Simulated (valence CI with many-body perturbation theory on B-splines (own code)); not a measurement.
## Hs⁶⁷⁺: E2, M1 decay

Computed by relativistic CI+MBPT: five valence electrons over a frozen Dirac-Fock core [Kr], a basis of 7 s, 7 p, 8 d, 6 f, 4 g, 1 h functions for each j, with the one-electron correlation potential Σ1 (screened to all orders), the two-electron term Σ2, the three-electron term Σ3, Breit, model QED; selected single and double excitations, second order for the rest (own B-spline code, finite nucleus).

The last digits are not significant, and no measured levels were compared; by estimate large intervals hold to a few tenths of a per cent, small ones and those within an open d or f shell to about a per cent. The list stops below the first excitations out of the core. Only levels of the ground parity were solved; by the run's estimate the other parity begins above the list, which can be wrong where configurations are misplaced.

Lines 1 to 14 of 14 in falling wavelength, among levels below 1934500 cm⁻¹, chosen from the decays that carry over 1 % of a level's rate. Wavelengths and rates use the calculated energies. Electric multipoles are in the length gauge, E1 and E2 with the static RPA response of the core. Weak lines are less certain than strong ones. Lines between different terms over intervals too small for the method are left out, as are lines whose strength nearly cancels. The highest levels of a list are the least certain. Branching is blank where the lifetime is uncertain.

Levels are named by their leading jj configuration (3d3/2^4 stands for four electrons in 3d with j = 3/2), which in mixed levels can hold well under half, so a name can repeat and another be missing. Letters in brackets count levels of one name in rising energy.

| λ vac (nm) | Upper | Lower | Type | A (s⁻¹) | Branch % |
| --- | --- | --- | --- | --- | --- |
| 895.0 | (4d3/2^3 4d5/2^2) J=11/2 | (4d3/2^3 4d5/2^2) J=7/2 [a] | E2 | 1.32e-07 |  |
| 249.0 | (4d3/2^3 4d5/2^2) J=9/2 | (4d3/2^3 4d5/2^2) J=7/2 [a] | M1 | 4.78e+02 | 2.1 |
| 125.4 | (4d3/2^3 4d5/2^2) J=1/2 | (4d3/2^3 4d5/2^2) J=3/2 [a] | M1 | 7.55e+03 | 10.4 |
| 82.52 | (4d3/2^3 4d5/2^2) J=5/2 [b] | (4d3/2^3 4d5/2^2) J=5/2 [a] | M1 | 8.79e+03 | 3.0 |
| 10.20 | (4d3/2^3 4d5/2^2) J=5/2 [a] | (4d3/2^4 4d5/2) J=5/2 | M1 | 2.64e+07 | 100.0 |
| 9.622 | (4d3/2^3 4d5/2^2) J=7/2 [a] | (4d3/2^4 4d5/2) J=5/2 | M1 | 1.13e+07 | 99.7 |
| 9.524 | (4d3/2^3 4d5/2^2) J=3/2 [a] | (4d3/2^4 4d5/2) J=5/2 | M1 | 2.27e+07 | 100.0 |
| 9.264 | (4d3/2^3 4d5/2^2) J=9/2 | (4d3/2^4 4d5/2) J=5/2 | E2 | 2.18e+04 | 97.2 |
| 9.079 | (4d3/2^3 4d5/2^2) J=5/2 [b] | (4d3/2^4 4d5/2) J=5/2 | M1 | 2.02e+05 | 69.8 |
| 9.079 | (4d3/2^3 4d5/2^2) J=5/2 [b] | (4d3/2^4 4d5/2) J=5/2 | E2 | 7.75e+04 | 26.9 |
| 8.916 | (4d3/2^3 4d5/2^2) J=7/2 [b] | (4d3/2^4 4d5/2) J=5/2 | M1 | 4.51e+05 | 99.5 |
| 8.851 | (4d3/2^3 4d5/2^2) J=1/2 | (4d3/2^4 4d5/2) J=5/2 | E2 | 6.51e+04 | 89.6 |
| 8.152 | (4d3/2^3 4d5/2^2) J=3/2 [b] | (4d3/2^4 4d5/2) J=5/2 | M1 | 1.13e+06 | 94.9 |
| 8.152 | (4d3/2^3 4d5/2^2) J=3/2 [b] | (4d3/2^4 4d5/2) J=5/2 | E2 | 4.47e+04 | 3.7 |

Run time: the calculation behind this took 2.3 min of wall time on one thread of Arm Neoverse V2. The host was shared with other jobs, which can slow a run.
